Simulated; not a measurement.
Input (PBE/def2-TZVP):

Input:
```yaml
crystal:
  periodic: [false, false, false]
  atoms:
    - {symbol: B, position_ang: [-0.00000000, -0.00000000, -1.31080356]}
    - {symbol: N, position_ang: [0.00000000, 0.00000000, 0.00000000]}
    - {symbol: B, position_ang: [0.00000000, 0.00000000, 1.31080356]}
basis:
  gaussian:
    orbitals: def2-TZVP
hamiltonian:
  xc: {name: PBE}
magnetization: {spin_polarized: true, initial_magnetization: 1}
relax: {f_tol: 0.003, max_steps: 100}
```

Output:

```
Functional definition: PBE
integrals: 0.01 GiB planned
493 factors; their error is unknown
mean field: 0.22 GiB planned
mean field evaluation 1: about -2825.2267 eV, gradient 5.3e1 eV
mean field evaluation 2: about -2779.6030 eV, gradient 9.5e1 eV
mean field evaluation 4: about -2835.6074 eV, gradient 2.2e0 eV
mean field evaluation 8: about -2835.6328 eV, gradient 1.5e-2 eV
mean field evaluation 16: about -2835.6329 eV, gradient 3.9e-5 eV
mean field -2835.63286875 eV, -104.2075858655 hartree, gradient 2.7e-6 eV, S^2 0.754828; 3 other end points of the search recorded, 0 dependent functions left out
the calculation of the forces begins
reference -2835.63290185 eV, -104.2075870818 hartree; 9, 8 occupied and 84, 85 virtual orbitals, 493 factors
relax step   1: F+E_penalty+E_count = -2835.63286875 eV  Δ(F+E_penalty+E_count) = +0.000e0 eV  max|allowed force component| = 6.360e-1 eV/Å  Δτ_max = 0.0000 Å  (68 SCF iters, accepted)
these checks for a lower state are left out or cut short: starts, cluster_reference, orbital_swaps, neighbouring_geometries, increment
integrals: 0.01 GiB planned
493 factors; their error is unknown
mean field: 0.22 GiB planned
mean field evaluation 32: about -2835.6393 eV, gradient 1.1e-3 eV
mean field -2835.63934827 eV, -104.2078239837 hartree, gradient 2.3e-5 eV, S^2 0.754847; 1 other end points of the search recorded, 0 dependent functions left out
the calculation of the forces begins
reference -2835.63938142 eV, -104.2078252018 hartree; 9, 8 occupied and 84, 85 virtual orbitals, 493 factors
relax step   2: F+E_penalty+E_count = -2835.63934827 eV  Δ(F+E_penalty+E_count) = -6.480e-3 eV  max|allowed force component| = 1.799e-1 eV/Å  Δτ_max = 0.0080 Å  (66 SCF iters, accepted)
these checks for a lower state are left out or cut short: starts, cluster_reference, orbital_swaps, neighbouring_geometries, increment
integrals: 0.01 GiB planned
493 factors; their error is unknown
mean field: 0.22 GiB planned
mean field -2835.63993197 eV, -104.2078454342 hartree, gradient 2.3e-5 eV, S^2 0.754855; 1 other end points of the search recorded, 0 dependent functions left out
the calculation of the forces begins
reference -2835.63996514 eV, -104.2078466530 hartree; 9, 8 occupied and 84, 85 virtual orbitals, 493 factors
relax step   3: F+E_penalty+E_count = -2835.63993197 eV  Δ(F+E_penalty+E_count) = -5.837e-4 eV  max|allowed force component| = 4.026e-3 eV/Å  Δτ_max = 0.0032 Å  (68 SCF iters, accepted)
these checks for a lower state are left out or cut short: starts, cluster_reference, orbital_swaps, neighbouring_geometries, increment
integrals: 0.01 GiB planned
493 factors; their error is unknown
mean field: 0.22 GiB planned
mean field evaluation 64: about -2835.0345 eV, gradient 8.8e-6 eV
mean field -2835.63993227 eV, -104.2078454451 hartree, gradient 7.2e-6 eV, S^2 0.754855; 1 other end points of the search recorded, 0 dependent functions left out
the calculation of the forces begins
reference -2835.63996544 eV, -104.2078466640 hartree; 9, 8 occupied and 84, 85 virtual orbitals, 493 factors
relax step   4: F+E_penalty+E_count = -2835.63993227 eV  Δ(F+E_penalty+E_count) = -2.967e-7 eV  max|allowed force component| = 2.597e-5 eV/Å  Δτ_max = 0.0001 Å  (44 SCF iters, accepted)
integrals: 0.01 GiB planned
493 factors; their error is unknown
mean field: 0.22 GiB planned
mean field evaluation 96: about -2835.6399 eV, gradient 9.0e-6 eV
mean field -2835.63993227 eV, -104.2078454451 hartree, gradient 9.0e-6 eV, S^2 0.754855; 5 other end points of the search recorded, 0 dependent functions left out
the calculation of the forces begins
reference -2835.63996544 eV, -104.2078466640 hartree; 9, 8 occupied and 84, 85 virtual orbitals, 493 factors
Total energy: -2835.63996544 eV, -104.2078466640 hartree
Atom 0 at     0.000000     0.000000    -1.322036 Å, force     0.000000     0.000000    -0.000026 eV/Å
Atom 1 at     0.000000    -0.000000     0.000000 Å, force    -0.000000    -0.000000    -0.000000 eV/Å
Atom 2 at    -0.000000     0.000000     1.322036 Å, force     0.000000     0.000000     0.000026 eV/Å
Dipole moment:    -0.000000     0.000000    -0.000000 e Å
```
